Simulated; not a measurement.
Two structures of C2H7Cl4NSn, singlet, reached by relaxing down either side of one saddle point (PBE0-D4/def2-TZVP). Energies are electronic, without zero-point energy. Program: an electronic-structure code. Basis: def2-TZVPP and def2-QZVPP. Cores are frozen in the correlated methods. Filled d shells of the heavier atoms are correlated. Core potentials replace the inner electrons of the atoms past krypton. The def2 sets are not built for correlating such inner shells, so the correlated values are less sure here. Extrapolation: Hartree–Fock as exp(−7.88 √X), correlation as X^−2.97. First:

```xyz
15
angstrom
Sn -0.3250 -0.9035 1.5175
Cl 1.9016 -1.8085 1.3991
Cl -1.3184 -2.9917 1.3820
Cl 0.0808 0.2157 3.5037
Cl -2.3538 0.2640 1.0688
H 1.3608 -0.3068 -0.3823
N 0.4177 0.0810 -0.3721
C 0.4914 1.5434 -0.2640
C -0.3066 -0.3680 -1.5678
H -0.5146 1.9395 -0.1352
H 1.0952 1.8142 0.6027
H 0.9405 1.9659 -1.1663
H -0.2700 -1.4563 -1.6280
H -1.3452 -0.0494 -1.4923
H 0.1453 0.0604 -2.4659
```

Second:

```
15
angstrom
Sn -0.9874 -0.5615 1.4338
Cl 2.8447 -1.2106 0.0450
Cl -1.2513 -2.8322 1.3457
Cl 0.0370 0.0886 3.3728
Cl -3.0610 0.4399 1.3121
H 1.5892 -0.6711 0.0179
N 0.1653 0.0230 -0.1374
C 0.4766 1.4506 -0.1469
C -0.3089 -0.4499 -1.4361
H -0.3852 2.0677 -0.4262
H 0.8407 1.7647 0.8331
H 1.2785 1.6254 -0.8707
H -0.5230 -1.5193 -1.3942
H -1.2032 0.0839 -1.7778
H 0.4877 -0.2992 -2.1710
```

(1) Which bonds change from the first to the second?

(2) Give the saddle point's structure and its height above each. (An estimate is asked for; the value comes from the calculation.)

T1 diagnostic: at most 0.011.

## Answers

(1) SnCl₄ ([Cl][Sn]([Cl])([Cl])[Cl]) + C₂H₇N (CNC) → C₂H₆Cl₃NSn ([CH3][N]([CH3])[Sn]([Cl])([Cl])[Cl]) + HCl; bonds formed: Cl2–H6; dative contacts that become bonds: Sn1–N7; bonds broken: Sn1–Cl2, H6–N7.

(2) By the calculation: 26.86 kcal/mol above the first and 0.72 kcal/mol above the second (CCSD(T) at an estimated basis limit (MP2 extrapolated from triple and quadruple zeta, plus CCSD(T) − MP2 in triple zeta)).
Sn1  (-0.863, -0.610, 1.428)
Cl2  (2.585, -1.393, 0.431)
Cl3  (-1.112, -2.876, 1.340)
Cl4  (0.120, 0.119, 3.354)
Cl5  (-2.949, 0.360, 1.260)
H6  (1.412, -0.630, 0.040)
N7  (0.215, 0.044, -0.199)
C8  (0.491, 1.479, -0.181)
C9  (-0.320, -0.417, -1.479)
H10  (-0.411, 2.077, -0.350)
H11  (0.938, 1.761, 0.774)
H12  (1.213, 1.703, -0.971)
H13  (-0.460, -1.499, -1.456)
H14  (-1.269, 0.068, -1.730)
H15  (0.409, -0.188, -2.261)
(Å)

The step is the kind of exchange with an N–H group that builds nitride films in atomic layer and chemical vapour deposition.

Labels in which every atom is bracketed show which atoms are joined, not bond orders.

For scale, one of the runs: CCSD(T)/def2-TZVPP, 409 basis functions, launched by `dft run in.yaml --threads 4 --pin off --events-out ev --progress --plain --max-ram 66560MiB --backend cuda --devices 0, --max-vram 37GiB`. The run took 28 s on 4 CPU threads of an AMD EPYC 7R13 and a share of one NVIDIA H100 (shared host), with 0.89 GiB of host memory at its peak.
